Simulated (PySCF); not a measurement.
Here is a job for PySCF.
```python
from pyscf import gto, scf, dft, solvent

mol = gto.Mole()
mol.atom = '''
    B    -0.56584048    0.64291002   -0.39835095
    F    -1.70676336    0.28414424   -0.97903305
    O    -0.17925617    1.91282759   -0.35599184
    H    -0.74222450    2.57759269   -0.75569796
    Se    0.55283671   -0.70187297    0.39911036
    H     1.56989825    0.21161924    0.83693272
'''
mol.basis = '6-31g*'
mol.verbose = 4
mol.build()

mf = dft.RKS(mol)
mf.xc = 'm062x'
mf = mf.PCM()
mf.with_solvent.method = 'IEF-PCM'
mf.with_solvent.eps = 32.613
mf.with_solvent.vdw_scale = 1.4
mf.kernel()
```

### Question
What is the computed HOMO-LUMO gap (M062X/6-31G*, IEF-PCM(methanol) (PySCF))?

### Answer
10.21 eV

### Question
Predict the Mulliken (on the basis functions themselves) charges in atom order from M062X/6-31G*, IEF-PCM(methanol).

### Answer
B1 0.60, F2 -0.30, O3 -0.60, H4 0.47, Se5 -0.33, H6 0.15

### Question
Roughly what does it cost on one core?

### Answer
very roughly 22 core-seconds.
